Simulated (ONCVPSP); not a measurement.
## An odd input for ONCVPSP 4.0.1 (selenium)

Command:

```bash
oncvpspr.x < Se.dat > Se.out
```

Input:

```
# ATOM AND REFERENCE CONFIGURATION
# atsym  z   nc   nv     iexc    psfile
  Se 34.00    5    3  -001012      upf
#
#   n    l    f
    1    0    2.00
    2    0    2.00
    2    1    6.00
    3    0    2.00
    3    1    6.00
    3    2   10.00
    4    0    2.00
    4    1    3.50
#
# PSEUDOPOTENTIAL AND OPTIMIZATION
# lmax
    2
#
#   l,   rc,      ep,       ncon, nbas, qcut
    0    1.15    0.00    3    3    7.30
    1    1.30    0.00    4    9    7.30
    2    0.95    0.00    3    7   14.00
#
# LOCAL POTENTIAL
# lloc, lpopt,  rc(5),   dvloc0
    4    3    0.85    2.00
#
# VANDERBILT-KLEINMAN-BYLANDER PROJECTORs
# l, nproj, debl
    0    3    0.30
    1    2    1.50
    2    1    2.90
#
# MODEL CORE CHARGE
# icmod, fcfact, rcfact
    3    4.00    1.75
#
# LOG DERIVATIVE ANALYSIS
# epsh1, epsh2, depsh
   -4.00    5.00    0.02
#
# OUTPUT GRID
# rlmax, drl
    6.00    0.01
#
# TEST CONFIGURATIONS
# ncnf
    4
# nvcnf
#   n    l    f
    3
    3    2   10.00
    4    0    2.00
    4    1    4.00
#
    3
    3    2   10.00
    4    0    2.00
    4    1    3.00
#
    3
    3    2   10.00
    4    0    2.00
    4    1    2.00
#
    3
    3    2   10.00
    4    0    1.00
    4    1    4.00
#
```

This is an input that runs to its end, with one change: nbas of l = 0 set to 3. The unchanged file is no sound one. Note: ghosts flagged at negative energy: s at -541.7 eV, s at -205.8 eV, p3/2 at -129.8 eV, p1/2 at -130.0 eV; no localised positive-energy state flagged. A true bound ghost makes a file unfit for plane-wave use.

Question: How does the run end?

Answer: The program refuses the input: "test_data: must have ncon+2 <= nbas <= ncon+5, l= 0".

```
ONCVPSP  (Optimized Norm-Conservinng Vanderbilt PSeudopotential)
relativistic version 4.0.1

test_data: must have ncon+2 <= nbas <= ncon+5, l=   0
ERROR: test_data found   1 ERROR; stopping
```
